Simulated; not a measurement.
Values are calculated unless marked as measured or tabulated.
Effect of the nuclear size on neutral francium, [Rn] 7s1. Code: a radial shooting solver on a logarithmic mesh with Libxc functionals. Model: Dirac Kohn-Sham, exchange-only LDA, spin-unpolarised, spherical densities, finite nucleus; Fermi nuclear charge, rms radius 5.6951 fm. The rms radius is varied about that value; shifts are against it.

rms radius (fm),total energy shift (eV),density at nucleus (e/bohr^3),1s1/2 shift (meV),2s1/2 shift (meV),5p1/2 shift (meV),6s1/2 shift (meV),6p1/2 shift (meV),7s1/2 shift (meV),7p1/2 (empty) shift (meV)
4.6529,-74.7,4.499e+06,-29400,-4690,0.258,-9.95,1.04,-0.421,0.276
5.5129,-13.6,4.136e+06,-5350,-855,0.045,-1.81,0.189,-0.077,0.050
5.6951,0,4.069e+06,0.000,0.000,0.000,0.000,0.000,0.000,0.000
6.0482,27.0,3.949e+06,10600,1700,-0.086,3.59,-0.374,0.152,-0.100
6.407,55.3,3.838e+06,21700,3470,-0.172,7.35,-0.765,0.311,-0.204

Slopes of the eigenvalues against <r^2> in GHz/fm^2, as finite differences over the two radii next to the reference (eigenvalue slopes, not the field-shift constants of lines): 1s1/2 624000, 2s1/2 99700, 5p1/2 -5.10, 6s1/2 211, 6p1/2 -22.0, 7s1/2 8.93, 7p1/2 (empty) -5.87.

Timing: 5 timed runs behind this took 0.26 s of wall time each, on one thread (processor not recorded).
